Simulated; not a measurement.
Gas-phase electronic energies from the program, PBE0-D4/def2-TZVP geometries. CCSD(T)/CBS is the MP2 limit (def2-TZVPP, def2-QZVPP) plus CCSD(T) − MP2 in def2-TZVPP, frozen cores. Functionals use def2-TZVPP. B3LYP here is the variant with VWN-RPA as its local correlation; programs differ in this. Each species was taken in one conformer, which may not be the lowest.

Consider the redistribution: `C[SiH](O)[SiH](O)O` + `O[SiH2]S[SiH](O)O` → `O[SiH](O)S[SiH](O)O` + `C[SiH](O)[SiH2]O`.

`C[SiH](O)[SiH](O)O`:

Z-matrix (Å, degrees):
```
C
Si 1 1.868
H 1 1.094 2 110.0
H 1 1.093 2 111.4 3 -119.3
H 1 1.092 2 111.2 3 119.7
O 2 1.668 1 111.8 3 -178.5
Si 2 2.348 1 113.8 3 -67.0
H 2 1.493 1 108.2 3 60.5
H 6 0.958 2 118.3 1 -69.9
O 7 1.648 2 106.8 1 140.0
O 7 1.648 2 106.0 1 -98.5
H 7 1.488 2 117.0 1 17.4
H 10 0.959 7 117.6 2 -178.3
H 11 0.962 7 114.3 2 -29.2
```

`O[SiH2]S[SiH](O)O`:

Cartesian coordinates in Å:
```
O 0.698 1.140 1.870
Si 1.735 0.564 0.745
S 0.856 0.543 -1.219
Si -0.791 -0.704 -0.708
O -1.678 -0.071 0.526
O -1.756 -0.842 -2.019
H -0.194 0.774 1.831
H 2.164 -0.821 1.065
H 2.892 1.480 0.671
H -0.329 -2.002 -0.179
H -2.234 0.680 0.303
H -1.363 -0.742 -2.887
```

`O[SiH](O)S[SiH](O)O`:

Z-matrix (Å, degrees):
```
Si
O 1 1.628
S 1 2.161 2 110.1
O 1 1.628 2 109.7 3 123.4
H 1 1.474 2 114.0 3 -119.5
H 2 0.967 1 118.8 3 25.6
Si 3 2.125 1 100.5 2 13.2
H 4 0.959 1 118.1 2 -55.1
O 7 1.634 3 107.3 1 -172.1
O 7 1.650 3 112.3 1 -52.7
H 7 1.473 3 112.5 1 64.0
H 9 0.958 7 118.2 3 -14.6
H 10 0.961 7 116.3 3 -75.1
```

`C[SiH](O)[SiH2]O`:

```xyz
13

C     1.984    0.004    0.821
Si    0.541   -0.667   -0.143
O    -0.281   -1.746    0.806
Si   -1.076    0.938   -0.731
O    -2.472    0.064   -0.472
H     2.635   -0.812    1.143
H     1.649    0.547    1.707
H     2.577    0.684    0.203
H     1.057   -1.337   -1.374
H    -1.232   -1.754    0.671
H    -1.061    2.158    0.133
H    -1.008    1.425   -2.141
H    -3.313    0.497   -0.623
```

Problem. Is it downhill or uphill in electronic energy at CCSD(T)/CBS, and by how much? (Best estimate.)

Solution. The calculation gave: Downhill: ΔE = -0.07 eV.

Problem. What do these levels give: PBE-D4, PBE0-D4, B3LYP-D4, PBE, r2SCAN, PBE0, B3LYP, HF/def2-TZVPP, CCSD/def2-TZVPP, HF/def2-QZVPP, HF/CBS(def2), MP2/CBS(def2)? (Best estimate.)

Solution. Computed: PBE-D4 -0.08, PBE0-D4 -0.08, B3LYP-D4 -0.08, PBE -0.07, r2SCAN -0.10, PBE0 -0.08, B3LYP -0.07, HF/def2-TZVPP -0.06, CCSD/def2-TZVPP -0.07, HF/def2-QZVPP -0.06, HF/CBS(def2) -0.06, MP2/CBS(def2) -0.07 eV.

Largest T1 diagnostic among the species: 0.012.

Wall-clock times of runs on species here (12 to 14 atoms): PBE0-D4/def2-TZVPP single point (4 runs), 1.9 to 3.9 s each on 2 to 4 threads, plus one NVIDIA H100 GPU for 3 of the runs; B3LYP-D4/def2-TZVPP single point (4 runs), 2.9 to 6.5 s each on 2 to 4 threads, plus one NVIDIA H100 GPU for 3 of the runs; MP2/def2-QZVPP single point (4 runs), 4.3 to 26 s each on 2 to 4 threads, plus one NVIDIA H100 GPU for 3 of the runs; PBE0-D4/def2-TZVP relaxation (4 runs), 58 s to 1.9 min each on 2 to 4 threads, plus one NVIDIA H100 GPU for 3 of the runs. They ran on AMD EPYC 7R13 or Arm Neoverse V2. The hosts and some GPUs were shared, so the times are rough. The program was a development build.
